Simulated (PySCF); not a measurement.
## Correlation energy of At (astatine, neutral)

[Xe] 4f14 5d10 6s1 6p6, 2S determinant (an excited configuration). All numbers are calculated (PySCF 2.14, the spin-free X2C one-electron Hamiltonian (Gaussian nucleus), in aug-cc-pVTZ-DK3 (9s8p6d3f, 84 functions)). Frozen: [Xe] 4f14 5d10; 7 electrons correlated.

```csv
level,correlation energy (mhartree)
CCSD,-255.38
(T),-222.73
CCSD(T),-478.11
```

Diagnostics: T1 = 0.082, D1 = 0.2848, largest double amplitude 1.022.

T1 exceeds 0.03, a sign that the reference determinant is poor. A double-excitation amplitude exceeds 0.15, a sign of near-degeneracy.

Cost of the coupled-cluster step: roughly 4 core-seconds, for 7 correlated electrons.

Iterations:

```
CC2 = 0
CCSD nocc = (np.int64(4), np.int64(3)), nmo = (45, 45)
frozen orbitals [[0, 1, 2, 3, 4, 5, 6, 7, 8, 9, 10, 11, 12, 13, 14, 15, 16, 17, 18, 19, 20, 21, 22, 23, 24, 25, 26, 27, 28, 29, 30, 31, 32, 33, 34, 35, 36, 37, 38], [0, 1, 2, 3, 4, 5, 6, 7, 8, 9, 10, 11, 12, 13, 14, 15, 16, 17, 18, 19, 20, 21, 22, 23, 24, 25, 26, 27, 28, 29, 30, 31, 32, 33, 34, 35, 36, 37, 38]]
max_cycle = 100
direct = 0
conv_tol = 1e-08
conv_tol_normt = 1e-06
diis_space = 8
diis_start_cycle = 0
Init t2, MP2 energy = -0.162044105885277
Init E_corr(UCCSD) = -0.162044105889835
cycle = 1  E_corr(UCCSD) = -0.193843497429942  dE = -0.0317993915  norm(t1,t2) = 0.239901
cycle = 2  E_corr(UCCSD) = -0.216086240209123  dE = -0.0222427428  norm(t1,t2) = 0.235573
cycle = 3  E_corr(UCCSD) = -0.250531733097265  dE = -0.0344454929  norm(t1,t2) = 0.226106
cycle = 4  E_corr(UCCSD) = -0.234396519692638  dE = 0.0161352134  norm(t1,t2) = 0.17587
cycle = 5  E_corr(UCCSD) = -0.224662317295297  dE = 0.0097342024  norm(t1,t2) = 0.260785
cycle = 6  E_corr(UCCSD) = -0.233400535701725  dE = -0.00873821841  norm(t1,t2) = 0.237202
cycle = 7  E_corr(UCCSD) = -0.246842041066185  dE = -0.0134415054  norm(t1,t2) = 0.197894
cycle = 8  E_corr(UCCSD) = -0.249366326027577  dE = -0.00252428496  norm(t1,t2) = 0.150282
cycle = 9  E_corr(UCCSD) = -0.257441420545221  dE = -0.00807509452  norm(t1,t2) = 0.109337
cycle = 10  E_corr(UCCSD) = -0.251883723885415  dE = 0.00555769666  norm(t1,t2) = 0.0482608
cycle = 11  E_corr(UCCSD) = -0.257093455482184  dE = -0.0052097316  norm(t1,t2) = 0.0366879
cycle = 12  E_corr(UCCSD) = -0.255349871557578  dE = 0.00174358392  norm(t1,t2) = 0.0184409
cycle = 13  E_corr(UCCSD) = -0.255325562594409  dE = 2.43089632e-05  norm(t1,t2) = 0.000841063
cycle = 14  E_corr(UCCSD) = -0.255367296006879  dE = -4.17334125e-05  norm(t1,t2) = 0.000630685
cycle = 15  E_corr(UCCSD) = -0.255383184977214  dE = -1.58889703e-05  norm(t1,t2) = 0.000176492
cycle = 16  E_corr(UCCSD) = -0.255383608805002  dE = -4.23827788e-07  norm(t1,t2) = 9.60869e-06
cycle = 17  E_corr(UCCSD) = -0.255383860606945  dE = -2.51801943e-07  norm(t1,t2) = 2.82896e-06
cycle = 18  E_corr(UCCSD) = -0.255383882878458  dE = -2.22715127e-08  norm(t1,t2) = 5.67528e-07
cycle = 19  E_corr(UCCSD) = -0.255383876335043  dE = 6.54341442e-09  norm(t1,t2) = 4.67843e-07
UCCSD converged
E(UCCSD) = -22864.3500319637  E_corr = -0.2553838763350432
UCCSD(T) correction = -0.222731102762303
```
